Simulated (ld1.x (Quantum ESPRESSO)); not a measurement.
Results of a calculation; reference values are marked as such.
**Hardness and transferability of assorted potentials**

Generated with ld1.x 7.5 (TM, RRKJ, ultrasoft, PAW), atompaw 4.2 or ONCVPSP 4.0.1. The cutoff is in Ry: for ld1.x and atompaw files where the sum of valence levels is converged to 10 mRy in a Bessel basis, for ONCV files where the hardest occupied wave has 1 mHa per electron of residual kinetic energy. The error is the largest all-electron minus pseudo excitation energy over each file’s own four to seven test configurations (ionisations up to +4, promotions, holes and added fractions of an electron), all of which were solved. The labels leave out finer settings (local radius, basis sizes, second energies), which also bear on the numbers. Spin-polarised tests are not counted. The rows are a selection from randomly drawn settings: files with unsolved tests, undetermined cutoffs or missed reference levels are left out.

A true bound ghost makes a file unfit for plane-wave use even where its test errors are small: the radial tests pick states by their node count and pass the ghost by.

```tsv
element	potential	cutoff (Ry)	largest error (meV)	bound ghosts
C	ultrasoft, PBE, non-relativistic, rc 1.35/1.45/1.30 (spd), local smoothed, core correction no, reference 2s2 2p1	25	+153	none
P	TM, PBEsol, scalar-relativistic, rc 1.55/1.50 (sp), local s, core correction yes, reference 3s2 3p3	30	+142	none
Zn	PAW, PBEsol, non-relativistic, rc 1.30/1.05/1.10 (spd), local smoothed, core correction yes, reference 3s2 3p6 3d10 4s1 4p1	140	-4.5	none
Tl	TM semilocal, PBE, non-relativistic, rc 1.80/2.85/1.10/2.45 (spdf), local s, core correction yes, reference 5d10 6s2 6p1	70	-27	none
At	TM semilocal, PBE, scalar-relativistic, rc 1.55/1.55/1.70 (spd), local d, core correction yes, reference 5d10 6s2 6p5	120	+384	none
```

Task: Fill in the row for Tc: RRKJ, PW91, scalar-relativistic, rc 2.55/1.20/2.10 (spd), local d, core correction yes, reference 4p6 4d5 5s2 5p0.

Result: cutoff 100 Ry, largest error -126 meV, bound ghosts: s.

Time and hardware: 6 timed runs behind this needed 1 to 2 s of wall time each (median 1.4 s), on one thread (processor not recorded).
